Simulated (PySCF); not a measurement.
How do the members of this family differ from one of them?

PySCF, wB97X-D/def2-SVPD, density fitting, gas phase; each molecule at its own PBE0-D3(BJ)/def2-SVP geometry, one conformer. Singlet excitations by full TDDFT with frozen cores, triplets by Tamm–Dancoff TDDFT and ionisation energies by ΔSCF, from the lowest of the holes tried. 

Torsions of the conformers computed, which needn't be the lowest (atom-mapped SMILES):
- `[NH2:1][CH2:2][c:3]1[cH:4][cH:5][n:6][cH:7][cH:8]1`: N1–C2–C3–C4 -88°, H–N1–C2–C3 -58°, H–N1–C2–C3 58°
- `[OH:1][B:2]([OH:3])[c:4]1[cH:5][cH:6][n:7][cH:8][cH:9]1`: O1–B2–C4–C5 -7°, H–O1–B2–O3 177°, H–O3–B2–O1 -1°
- `[SiH3:1][S:2][c:3]1[cH:4][cH:5][n:6][cH:7][cH:8]1`: Si1–S2–C3–C4 179°
- `[GeH3:1][O:2][c:3]1[cH:4][cH:5][n:6][cH:7][cH:8]1`: Ge1–O2–C3–C4 -179°
- `[CH3:1][S:2](=[O:3])(=[O:4])[c:5]1[cH:6][cH:7][n:8][cH:9][cH:10]1`: C1–S2–C5–C6 92°
- `[CH3:1][CH2:2][CH2:3][c:4]1[cH:5][cH:6][n:7][cH:8][cH:9]1`: C1–C2–C3–C4 180°, C2–C3–C4–C5 89°
- `[SiH3:1][O:2][c:3]1[cH:4][cH:5][n:6][cH:7][cH:8]1`: Si1–O2–C3–C4 178°
- `[SiH3:1][CH2:2][c:3]1[cH:4][cH:5][n:6][cH:7][cH:8]1`: Si1–C2–C3–C4 87°
- `[CH2:1]=[C:2]([CH3:3])[c:4]1[cH:5][cH:6][n:7][cH:8][cH:9]1`: C1–C2–C4–C5 157°
- `[CH3:1][S@@:2](=[O:3])[c:4]1[cH:5][cH:6][n:7][cH:8][cH:9]1`: C1–S2–C4–C5 76°
- `[cH:1]1[cH:2][c:3]([CH:4]2[CH2:5][CH2:6][CH2:7]2)[cH:8][cH:9][n:10]1`: C2–C3–C4–C5 54°
- `[F:1][C:2]([F:3])([F:4])[c:5]1[cH:6][cH:7][n:8][cH:9][cH:10]1`: F1–C2–C5–C6 84°
- `[O:1]=[CH:2][O:3][c:4]1[cH:5][cH:6][n:7][cH:8][cH:9]1`: O1–C2–O3–C4 0°, C2–O3–C4–C5 179°
- `[CH3:1][O:2][CH2:3][c:4]1[cH:5][cH:6][n:7][cH:8][cH:9]1`: C1–O2–C3–C4 179°, O2–C3–C4–C5 -4°
- `[CH3:1]/[N:2]=[CH:3]\[c:4]1[cH:5][cH:6][n:7][cH:8][cH:9]1`: N2–C3–C4–C5 -42°

Reference: `NCc1ccncc1`, with HOMO energy -9.08 eV, LUMO energy 0.81 eV, lowest singlet excitation 5.04 eV, lowest triplet excitation 4.32 eV, mean polarisability 83.8 au, dipole moment 1.24 D and vertical ionisation energy 9.38 eV.

Changes against it:

| molecule | Δ HOMO energy (eV) | Δ LUMO energy (eV) | Δ lowest singlet excitation (eV) | Δ lowest triplet excitation (eV) | Δ mean polarisability (au) | Δ dipole moment (D) | Δ vertical ionisation energy (eV) |
| --- | --- | --- | --- | --- | --- | --- | --- |
| CS(=O)(=O)c1ccncc1 | -0.83 | -1.05 | -0.37 | -0.30 | +16.3 | +2.63 | +0.65 |
| CCCc1ccncc1 | -0.15 | +0.21 | +0.08 | +0.03 | +16.1 | +1.66 | -0.05 |
| [SiH3]Oc1ccncc1 | -0.21 | +0.35 | +0.30 | +0.03 | +9.5 | +1.56 | +0.01 |
| [SiH3]Cc1ccncc1 | -0.21 | +0.08 | +0.09 | -0.02 | +19.0 | +1.46 | -0.03 |
| C=C(C)c1ccncc1 | +0.15 | -0.57 | -0.18 | -0.80 | +17.4 | +1.46 | -0.40 |
| C[S@@](=O)c1ccncc1 | +0.10 | -0.58 | -0.19 | -0.11 | +15.7 | +2.29 | -0.25 |
| c1cc(C2CCC2)ccn1 | -0.15 | +0.14 | +0.04 | 0.00 | +23.6 | +1.71 | -0.09 |
| FC(F)(F)c1ccncc1 | -0.78 | -0.71 | -0.22 | -0.17 | -8.5 | -0.90 | +0.65 |
| O=COc1ccncc1 | -0.50 | -0.43 | +0.07 | 0.00 | -2.5 | +1.27 | +0.33 |
| COCc1ccncc1 | -0.15 | +0.20 | +0.07 | +0.02 | +8.7 | +2.50 | -0.04 |
| C/N=C\c1ccncc1 | -0.06 | -0.84 | -0.77 | -0.70 | +12.0 | -0.77 | -0.11 |

Rows whose labels were lost:

| row | Δ HOMO energy (eV) | Δ LUMO energy (eV) | Δ lowest singlet excitation (eV) | Δ lowest triplet excitation (eV) | Δ mean polarisability (au) | Δ dipole moment (D) | Δ vertical ionisation energy (eV) |
| --- | --- | --- | --- | --- | --- | --- | --- |
| P | -0.30 | -0.57 | -0.37 | -0.28 | -0.7 | +1.16 | +0.15 |
| Q | +0.06 | +0.50 | +0.32 | +0.03 | +13.3 | +2.56 | -0.30 |
| R | +0.26 | -0.18 | +0.06 | -0.21 | +29.1 | +0.83 | -0.46 |

Task: Which row belongs to which of `OB(O)c1ccncc1`, `[SiH3]Sc1ccncc1` and `[GeH3][O]c1ccncc1`?

Result: P = `OB(O)c1ccncc1`, Q = `[GeH3][O]c1ccncc1` and R = `[SiH3]Sc1ccncc1`. P and Q are told apart most clearly by the mean polarisability (-0.7 against +13.3 au); P and R are told apart most clearly by the mean polarisability (-0.7 against +29.1 au); Q and R are told apart most clearly by the mean polarisability (+13.3 against +29.1 au).

Task: Which row has the smallest HOMO–LUMO gap and which the largest, and does the HOMO or the LUMO shift more there?

Result: Smallest, counted from the reference: `C/N=C\c1ccncc1`, -0.78 eV (HOMO -0.06, LUMO -0.84), the larger shift being that of the LUMO. Largest: `[SiH3]Oc1ccncc1`, +0.56 eV (HOMO -0.21, LUMO +0.35), the larger shift being that of the LUMO.

Task: Fit a straight line for the change of the LUMO energy against that of the lowest singlet excitation over the labelled rows, and test it on P, Q and R.

Result: Over the 11 labelled rows the slope is 1.41 eV/eV, the intercept -0.15 eV, r = 0.83 and the standard error 0.29 eV. P: predicted -0.67, computed -0.57 eV; Q: predicted +0.30, computed +0.50 eV; R: predicted -0.07, computed -0.18 eV. The mean miss is 0.14 eV, against 0.39 eV for guessing the labelled rows' mean: the line carries over to these rows.

Time and hardware: 15 timed runs behind this (TDDFT wB97X-D/def2-SVPD; inputs of 14 to 21 atoms) took 3.1 to 8.8 min of wall time each (median 4.3 min), on one thread of Arm Neoverse V1 (where recorded). Some hosts were shared with other jobs, which can slow a run.
